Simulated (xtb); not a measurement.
xtb was given this input:
```
$ xtb mol.xyz --gfn 2 --chrg 0 --uhf 0 --json

# file mol.xyz
8

B     -0.10450000     0.52980000     0.66980000
F      1.15300000     0.88640000     1.00610000
F     -0.73210000    -0.22820000     1.59350000
F     -0.85430000     1.53830000     0.17730000
N      0.10540000    -0.53430000    -0.67550000
H     -0.51130000    -0.22850000    -1.42320000
H     -0.13300000    -1.47620000    -0.37730000
H      1.07680000    -0.48730000    -0.97070000
```

### Question
What is the computed dipole moment (GFN2-xTB (xtb))?

### Answer
7.02 D

### Question
What HOMO-LUMO gap does GFN2-xTB give?

### Answer
11.09 eV

### Question
Estimate the partial charges in atom order that GFN2-xTB returns for this input.

### Answer
B1 0.63, F2 -0.35, F3 -0.35, F4 -0.35, N5 -0.29, H6 0.23, H7 0.23, H8 0.23

### Question
What is the computed total energy (GFN2-xTB)?

### Answer
-20.0393 Eh
